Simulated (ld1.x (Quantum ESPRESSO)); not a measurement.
**Plane-wave convergence, RRKJ potential for Au (Z = 79)**

```json
{
 "Element": "gold (Au)",
 "Generator": "ld1.x (Quantum ESPRESSO) 7.5",
 "Type": "norm-conserving RRKJ (Kleinman–Bylander form)",
 "Functional": "PBE",
 "Relativity": "fully relativistic",
 "Frozen core": "[Xe] 4f14",
 "Valence charge": "11",
 "Reference configuration": "5d10 6s1 6p0",
 "Partial waves": "6p (bound, empty): rc 3.75 bohr; 5d (bound): rc 2.10 bohr; 6s (bound): rc 2.00 bohr",
 "Local potential": "the s channel",
 "Core correction": "none"
}
```

Open shells are filled in proportion to 2j + 1 (rel_dist='average').

The pseudo-atom Hamiltonian at the reference potential is diagonalised in spherical Bessel functions j_l(qr) that vanish at 20 bohr, with q² up to the cutoff. All-electron valence levels (Ry): 6p1/2 -0.0849, 6p3/2 -0.0488, 5d3/2 -0.5760, 5d5/2 -0.4639, 6s -0.4248.

How do the lowest levels (Ry) of each channel move with the cutoff, and are there ghosts?

```json
{"cutoff (Ry)": "8", "p1/2 #1": "-0.0848", "p1/2 #2": "0.0523", "p3/2 #1": "-0.0486", "d3/2 #1": "0.0610", "d5/2 #1": "0.0608", "s #1": "-0.4176", "f #1": "0.1148", "f #2": "0.2430", "Σ f·Δε (mRy)": "5703.4"}
{"cutoff (Ry)": "10", "p1/2 #1": "-0.0849", "p1/2 #2": "0.0523", "p3/2 #1": "-0.0487", "d3/2 #1": "0.0542", "d5/2 #1": "0.0537", "s #1": "-0.4178", "f #1": "0.1148", "f #2": "0.2430", "Σ f·Δε (mRy)": "5633.7"}
{"cutoff (Ry)": "12", "p1/2 #1": "-0.0849", "p1/2 #2": "0.0523", "p3/2 #1": "-0.0487", "d3/2 #1": "0.0052", "d5/2 #1": "0.0087", "s #1": "-0.4185", "f #1": "0.1148", "f #2": "0.2430", "Σ f·Δε (mRy)": "5166.3"}
{"cutoff (Ry)": "15", "p1/2 #1": "-0.0849", "p1/2 #2": "0.0523", "p3/2 #1": "-0.0487", "d3/2 #1": "-0.1236", "d5/2 #1": "-0.1026", "s #1": "-0.4205", "f #1": "0.1148", "f #2": "0.2430", "Σ f·Δε (mRy)": "3981.7"}
{"cutoff (Ry)": "18", "p1/2 #1": "-0.0849", "p1/2 #2": "0.0523", "p3/2 #1": "-0.0487", "d3/2 #1": "-0.3467", "d5/2 #1": "-0.2870", "s #1": "-0.4233", "f #1": "0.1148", "f #2": "0.2430", "Σ f·Δε (mRy)": "1980.0"}
{"cutoff (Ry)": "21", "p1/2 #1": "-0.0849", "p1/2 #2": "0.0523", "p3/2 #1": "-0.0487", "d3/2 #1": "-0.4559", "d5/2 #1": "-0.3737", "s #1": "-0.4241", "f #1": "0.1148", "f #2": "0.2430", "Σ f·Δε (mRy)": "1022.6"}
{"cutoff (Ry)": "30", "p1/2 #1": "-0.0849", "p1/2 #2": "0.0523", "p3/2 #1": "-0.0487", "d3/2 #1": "-0.5645", "d5/2 #1": "-0.4559", "s #1": "-0.4243", "f #1": "0.1148", "f #2": "0.2430", "Σ f·Δε (mRy)": "94.6"}
{"cutoff (Ry)": "35", "p1/2 #1": "-0.0849", "p1/2 #2": "0.0523", "p3/2 #1": "-0.0487", "d3/2 #1": "-0.5746", "d5/2 #1": "-0.4630", "s #1": "-0.4245", "f #1": "0.1148", "f #2": "0.2430", "Σ f·Δε (mRy)": "11.1"}
{"cutoff (Ry)": "40", "p1/2 #1": "-0.0849", "p1/2 #2": "0.0523", "p3/2 #1": "-0.0487", "d3/2 #1": "-0.5759", "d5/2 #1": "-0.4638", "s #1": "-0.4247", "f #1": "0.1148", "f #2": "0.2430", "Σ f·Δε (mRy)": "0.7"}
{"cutoff (Ry)": "45", "p1/2 #1": "-0.0849", "p1/2 #2": "0.0523", "p3/2 #1": "-0.0487", "d3/2 #1": "-0.5760", "d5/2 #1": "-0.4638", "s #1": "-0.4248", "f #1": "0.1148", "f #2": "0.2430", "Σ f·Δε (mRy)": "0.4"}
{"cutoff (Ry)": "50", "p1/2 #1": "-0.0849", "p1/2 #2": "0.0523", "p3/2 #1": "-0.0487", "d3/2 #1": "-0.5760", "d5/2 #1": "-0.4639", "s #1": "-0.4248", "f #1": "0.1148", "f #2": "0.2430", "Σ f·Δε (mRy)": "0.2"}
{"cutoff (Ry)": "400", "p1/2 #1": "-0.0849", "p1/2 #2": "0.0523", "p3/2 #1": "-0.0487", "d3/2 #1": "-0.5760", "d5/2 #1": "-0.4639", "s #1": "-0.4248", "f #1": "0.1148", "f #2": "0.2430", "Σ f·Δε (mRy)": "0.0"}
```

Result: no extra level below or beside the all-electron valence levels (p1/2, p3/2, d3/2, d5/2, s, f tested); 10 mRy is reached at 40 Ry and 1 mRy at 40 Ry.

The calculation behind this took 4.2 s (wall time) on one thread (processor not recorded).
